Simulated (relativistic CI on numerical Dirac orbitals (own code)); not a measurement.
# Ra¹⁸⁺: computed level list

These numbers are calculated, not measured: Dirac-Coulomb-Breit CI, orbitals from a KLI potential per configuration, QED by a radiative potential, unscaled Slater integrals (own radial code, finite nucleus).

CI space (outside the closed core [Kr] 4d10 4f14): 5s²5p⁶5d², 5s²5p⁶5d5f, 5s²5p⁵5d³, 5s²5p⁶5d6s, 5s²5p⁶5f², 5s²5p⁶5d5g, 5s5p⁶5d³, 5s²5p⁶5d6p, 5s²5p⁵5d²5f, 5s²5p⁶6s², 5s²5p⁶5f6s, 5s²5p⁶6s6p, 5s²5p⁶5d6d, 5s²5p⁶5f6p, 5s²5p⁶5g². Double excitations out of closed p, d and f shells are left out; levels of such configurations are missing from the list, as are those of other unlisted configurations, and high levels can miss mixing partners. These lack a partner that the ground configuration has and come out too high: 5s²5p⁵5d²5f.

The lowest level is 5s²5p⁶5d² ³F2, with 78 % of that term; Hund's rules for 5s²5p⁶5d² give ³F with J = 2, in agreement.

| No. | Configuration | Term | J | E (cm⁻¹) | % | Next component (%) | jj configuration (%) |
| --- | --- | --- | --- | --- | --- | --- | --- |
| 1 | 5s²5p⁶5d² | ³F | 2 | 0 | 78 | 19 ¹D | 5d3/2^2 (98) |
| 2 | 5s²5p⁶5d² | ³P | 0 | 34208 | 79 | 21 ¹S | 5d3/2^2 (95) |
| 3 | 5s²5p⁶5d² | ³F | 3 | 54591 | 99 | 1 5s²5p⁵5d²5f ³F | 5d3/2 5d5/2 (99) |
| 4 | 5s²5p⁶5d² | ³P | 2 | 71221 | 48 | 34 ¹D | 5d3/2 5d5/2 (97) |
| 5 | 5s²5p⁶5d² | ¹G | 4 | 75358 | 56 | 43 ³F | 5d3/2 5d5/2 (93) |
| 6 | 5s²5p⁶5d² | ³P | 1 | 76328 | 99 | 1 5s²5p⁵5d²5f ³P | 5d3/2 5d5/2 (99) |
| 7 | 5s²5p⁶5d² | ³F | 4 | 123826 | 56 | 43 ¹G | 5d5/2^2 (93) |
| 8 | 5s²5p⁶5d² | ³P | 2 | 134521 | 48 | 46 ¹D | 5d5/2^2 (99) |
| 9 | 5s²5p⁶5d² | ¹S | 0 | 179431 | 79 | 21 ³P | 5d5/2^2 (95) |
| 10 | 5s²5p⁵5d³ | ⁵F° | 2 | 691302 | 27 | 23 ³D° | 5p3/2^3 5d3/2^3 (88) |
| 11 | 5s²5p⁵5d³ | ⁵D° | 1 | 695891 | 39 | 23 ⁵F° | 5p3/2^3 5d3/2^3 (82) |
| 12 | 5s²5p⁵5d³ | ⁵D° | 0 | 704303 | 73 | 25 ³P° | 5p3/2^3 5d3/2^3 (81) |
| 13 | 5s²5p⁵5d³ | ⁵F° | 3 | 713555 | 22 | 21 ⁵G° | 5p3/2^3 5d3/2^3 (76) |
| 14 | 5s²5p⁵5d³ | ⁵D° | 3 | 732673 | 34 | 24 ⁵F° | 5p3/2^3 5d3/2^2 5d5/2 (76) |
| 15 | 5s²5p⁵5d³ | ⁵S° | 2 | 738604 | 40 | 18 ⁵P° | 5p3/2^3 5d3/2^2 5d5/2 (87) |
| 16 | 5s²5p⁵5d³ | ⁵F° | 4 | 741089 | 37 | 30 ⁵G° | 5p3/2^3 5d3/2^2 5d5/2 (86) |
| 17 | 5s²5p⁵5d³ | ³F° | 2 | 748547 | 43 | 32 ⁵D° | 5p3/2^3 5d3/2^2 5d5/2 (91) |
| 18 | 5s²5p⁵5d³ | ⁵D° | 1 | 753082 | 39 | 38 ³D° | 5p3/2^3 5d3/2^2 5d5/2 (91) |
| 19 | 5s²5p⁵5d³ | ⁵G° | 5 | 756493 | 31 | 23 ³G° | 5p3/2^3 5d3/2^2 5d5/2 (82) |
| 20 | 5s²5p⁵5d³ | ³G° | 3 | 758149 | 43 | 33 ³F° | 5p3/2^3 5d3/2^2 5d5/2 (90) |
| 21 | 5s²5p⁵5d³ | ³F° | 4 | 759097 | 33 | 22 ⁵D° | 5p3/2^3 5d3/2^2 5d5/2 (89) |
| 22 | 5s²5p⁵5d³ | ³P° | 0 | 764464 | 52 | 28 ¹S° | 5p3/2^3 5d3/2^2 5d5/2 (77) |
| 23 | 5s²5p⁵5d³ | ³H° | 6 | 765163 | 45 | 26 ⁵G° | 5p3/2^3 5d3/2^2 5d5/2 (91) |
| 24 | 5s²5p⁵5d³ | ³G° | 4 | 774021 | 29 | 16 ⁵D° | 5p3/2^3 5d3/2^2 5d5/2 (85) |
| 25 | 5s²5p⁵5d³ | ³G° | 3 | 777388 | 23 | 21 ⁵D° | 5p3/2^3 5d3/2^2 5d5/2 (88) |
| 26 | 5s²5p⁵5d³ | ³S° | 1 | 778039 | 34 | 29 ³P° | 5p3/2^3 5d3/2^2 5d5/2 (90) |
| 27 | 5s²5p⁵5d³ | ³D° | 2 | 778435 | 29 | 24 ¹D° | 5p3/2^3 5d3/2^2 5d5/2 (88) |
| 28 | 5s²5p⁶5d6s | ³D | 1 | 786480 | 100 |  | 5d3/2 6s (100) |
| 29 | 5s²5p⁶5d6s | ³D | 2 | 790071 | 68 | 32 ¹D | 5d3/2 6s (99) |
| 30 | 5s²5p⁵5d³ | ³G° | 5 | 793181 | 36 | 21 ¹H° | 5p3/2^3 5d3/2^2 5d5/2 (85) |
| 31 | 5s²5p⁵5d³ | ³G° | 4 | 794747 | 34 | 33 ⁵D° | 5p3/2^3 5d3/2 5d5/2^2 (52) |
| 32 | 5s²5p⁵5d³ | ³P° | 2 | 799932 | 26 | 25 ³D° | 5p3/2^3 5d3/2 5d5/2^2 (84) |
| 33 | 5s²5p⁵5d³ | ³G° | 4 | 800548 | 25 | 22 ³F° | 5p3/2^3 5d3/2 5d5/2^2 (54) |
| 34 | 5s²5p⁵5d³ | ³G° | 3 | 802631 | 57 | 22 5s²5p⁶5d5f ³G° | 5p3/2^3 5d3/2^2 5d5/2 (58) |
| 35 | 5s²5p⁵5d³ | ⁵F° | 5 | 806102 | 30 | 23 ³H° | 5p3/2^3 5d3/2 5d5/2^2 (76) |
| 36 | 5s²5p⁵5d³ | ³D° | 2 | 808912 | 35 | 21 ³P° | 5p3/2^3 5d3/2^2 5d5/2 (68) |
| 37 | 5s²5p⁵5d³ | ⁵G° | 6 | 814029 | 52 | 29 ³I° | 5p3/2^3 5d3/2 5d5/2^2 (84) |
| 38 | 5s²5p⁵5d³ | ³F° | 2 | 817956 | 28 | 15 ³D° | 5p3/2^3 5d3/2 5d5/2^2 (60) |
| 39 | 5s²5p⁵5d³ | ³D° | 3 | 818444 | 29 | 19 ³G° | 5p3/2^3 5d3/2 5d5/2^2 (86) |
| 40 | 5s²5p⁵5d³ | ³D° | 3 | 821088 | 37 | 17 ³F° | 5p3/2^3 5d3/2 5d5/2^2 (57) |
| 41 | 5s²5p⁵5d³ | ³P° | 1 | 822267 | 67 | 12 ⁵D° | 5p3/2^3 5d3/2 5d5/2^2 (84) |
| 42 | 5s²5p⁵5d³ | ³H° | 5 | 825536 | 37 | 27 ³G° | 5p3/2^3 5d3/2 5d5/2^2 (89) |
| 43 | 5s²5p⁵5d³ | ³F° | 2 | 827067 | 19 | 16 ¹D° | 5p3/2^3 5d3/2^2 5d5/2 (50) |
| 44 | 5s²5p⁵5d³ | ³F° | 4 | 827414 | 40 | 31 ³G° | 5p3/2^3 5d3/2 5d5/2^2 (83) |
| 45 | 5s²5p⁵5d³ | ³I° | 7 | 828920 | 100 |  | 5p3/2^3 5d3/2 5d5/2^2 (100) |
| 46 | 5s²5p⁵5d³ | ³D° | 3 | 830667 | 43 | 27 ⁵P° | 5p3/2^3 5d3/2 5d5/2^2 (56) |
| 47 | 5s²5p⁵5d³ | ³F° | 4 | 831556 | 43 | 28 ³G° | 5p3/2^3 5d3/2 5d5/2^2 (77) |
| 48 | 5s²5p⁵5d³ | ³D° | 1 | 839774 | 32 | 17 ¹P° | 5p3/2^3 5d3/2^2 5d5/2 (63) |
| 49 | 5s²5p⁵5d³ | ³G° | 5 | 841874 | 60 | 12 ¹H° | 5p3/2^3 5d3/2 5d5/2^2 (82) |
| 50 | 5s²5p⁵5d³ | ³F° | 3 | 842917 | 47 | 26 ³D° | 5p3/2^3 5d3/2 5d5/2^2 (84) |
| 51 | 5s²5p⁵5d³ | ³D° | 1 | 845585 | 45 | 22 ³P° | 5p3/2^3 5d3/2 5d5/2^2 (79) |
| 52 | 5s²5p⁶5d6s | ³D | 3 | 847174 | 100 |  | 5d5/2 6s (100) |
| 53 | 5s²5p⁵5d³ | ³P° | 0 | 847852 | 79 | 12 ⁵D° | 5p3/2^3 5d3/2 5d5/2^2 (81) |
| 54 | 5s²5p⁵5d³ | ¹G° | 4 | 850559 | 38 | 24 ³F° | 5p3/2^3 5d3/2 5d5/2^2 (81) |
| 55 | 5s²5p⁵5d³ | ³H° | 6 | 851387 | 68 | 26 ¹I° | 5p3/2^3 5d3/2 5d5/2^2 (99) |
| 56 | 5s²5p⁶5d6s | ¹D | 2 | 854523 | 68 | 32 ³D | 5d5/2 6s (99) |
| 57 | 5s²5p⁵5d³ | ¹D° | 2 | 857032 | 44 | 30 ³F° | 5p3/2^3 5d3/2 5d5/2^2 (91) |
| 58 | 5s²5p⁵5d³ | ³D° | 1 | 859938 | 54 | 10 ³S° | 5p3/2^3 5d3/2^2 5d5/2 (47) |
| 59 | 5s²5p⁵5d³ | ³F° | 4 | 866452 | 35 | 29 ³G° | 5p3/2^3 5d3/2 5d5/2^2 (62) |
| 60 | 5s²5p⁵5d³ | ³F° | 3 | 871324 | 25 | 19 ³D° | 5p3/2^3 5d3/2 5d5/2^2 (58) |
| 61 | 5s²5p⁵5d³ | ³H° | 6 | 875499 | 54 | 22 ⁵G° | 5p3/2^3 5d5/2^3 (90) |
| 62 | 5s²5p⁵5d³ | ¹D° | 2 | 879475 | 23 | 19 ³P° | 5p3/2^3 5d3/2 5d5/2^2 (66) |
| 63 | 5s²5p⁵5d³ | ³F° | 4 | 882859 | 27 | 26 5s²5p⁶5d5f ³H° | 5d3/2 5f5/2 (44) |
| 64 | 5s²5p⁵5d³ | ³D° | 3 | 883485 | 37 | 17 ¹F° | 5p3/2^3 5d5/2^3 (58) |
| 65 | 5s²5p⁵5d³ | ³G° | 5 | 884783 | 44 | 22 ¹H° | 5p3/2^3 5d3/2 5d5/2^2 (60) |
| 66 | 5s²5p⁵5d³ | ³P° | 1 | 885015 | 53 | 22 ³D° | 5p3/2^3 5d3/2 5d5/2^2 (82) |
| 67 | 5s²5p⁵5d³ | ³D° | 2 | 888156 | 31 | 20 ³P° | 5p3/2^3 5d3/2 5d5/2^2 (51) |
| 68 | 5s²5p⁵5d³ | ³P° | 0 | 888710 | 67 | 27 ¹S° | 5p3/2^3 5d5/2^3 (85) |
| 69 | 5s²5p⁵5d³ | ³G° | 5 | 889322 | 40 | 27 ¹H° | 5p3/2^3 5d5/2^3 (56) |
| 70 | 5s²5p⁵5d³ | ³F° | 3 | 889942 | 28 | 21 5s²5p⁶5d5f ³F° | 5p3/2^3 5d3/2 5d5/2^2 (47) |

Energies count from the lowest computed level; ° marks odd parity. Filled j subshells are mostly left out of the jj labels.

The mean weight of the leading LS term, summed over parents, in these 70 levels is 47 %, and that of the leading jj configuration (from the same eigenvectors) 80 %, so jj coupling describes them better and the LS labels are nominal.

At this charge energies of transitions that change n are usually good to better than 1 %, and those within a shell (Δn = 0) to a few per cent. Terms inside the open d or f shell come out 10 to 20 % too wide with unscaled integrals.

LS names give the leading component of a level, which can be under half, so a name can repeat, a term be missing and a line seem to break the LS rules.

Run time: the run behind this needed 3.1 s (wall time) on one thread of Intel Xeon Platinum 8488C (Sapphire Rapids). The host was shared, so the time is rough.
